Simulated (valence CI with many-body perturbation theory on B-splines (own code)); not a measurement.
Missing levels of At LIV

Computed by relativistic CI+MBPT: four valence electrons over a frozen Dirac-Fock core [Ar] 3d10, a basis of 11 s, 11 p, 10 d, 8 f, 5 g, 2 h functions for each j, with the one-electron correlation potential Σ1, the two-electron term Σ2, the three-electron term Σ3, Breit, model QED; selected CI, second order for the rest, scaled by the run's own slope (own B-spline code, finite nucleus).

The last digits are not significant, and no measured levels were compared; by estimate large intervals hold to a few tenths of a per cent, small ones and those within an open d or f shell to about a per cent. Among the levels kept, up to 420 cm⁻¹ of a level comes from second order outside the variational space, and about a tenth of that is noise between levels of different J, which matters for small intervals.

| Level | E (Ry) |
| --- | --- |
| (4s^2 4p1/2^2) J=0 | 0.000 |
| (4s^2 4p1/2 4p3/2) J=1 | 14.493 |
| (4s^2 4p1/2 4p3/2) J=2 | 14.876 |
| (4s 4p1/2^2 4p3/2) J=2 | 23.748 |
| (4s 4p1/2^2 4p3/2) J=1 | 25.058 |
| (4s^2 4p1/2 4d3/2) J=2 | 28.632 |
| (4s^2 4p3/2^2) J=2 | 29.664 |
| (4s^2 4p1/2 4d3/2) J=1 | ? |
| (4s^2 4p3/2^2) J=0 | 30.490 |
| (4s^2 4p1/2 4d5/2) J=2 | 32.584 |
| (4s^2 4p1/2 4d5/2) J=3 | 32.667 |
| (4s 4p1/2 4p3/2^2) J=2 [a] | ? |
| (4s 4p1/2^2 4d3/2) J=1 | ? |
| (4s 4p1/2^2 4d3/2) J=2 | ? |
| (4s 4p1/2 4p3/2^2) J=3 | 38.711 |
| (4s 4p1/2 4p3/2^2) J=0 | 39.221 |
| (4s 4p1/2 4p3/2^2) J=1 [a] | ? |
| (4s 4p1/2 4p3/2^2) J=2 [b] | 40.043 |
| (4s 4p1/2 4p3/2^2) J=1 [b] | 40.173 |
| (4s 4p1/2^2 4d5/2) J=3 | ? |

Levels are named by their leading jj configuration (3d3/2^4 stands for four electrons in 3d with j = 3/2), which in mixed levels can hold well under half, so a name can repeat and another be missing. Letters in brackets count levels of one name in rising energy.

**Question.** The levels stand in rising order. What does the calculation give for the missing energies?

**Answer.** (4s^2 4p1/2 4d3/2) J=1 30.325; (4s 4p1/2 4p3/2^2) J=2 [a] 37.921; (4s 4p1/2^2 4d3/2) J=1 37.995; (4s 4p1/2^2 4d3/2) J=2 38.336; (4s 4p1/2 4p3/2^2) J=1 [a] 39.894; (4s 4p1/2^2 4d5/2) J=3 41.724.

A run of the calculation behind this needed 2.8 min on one thread of Arm Neoverse V1. The host was shared with other jobs, which can slow a run.
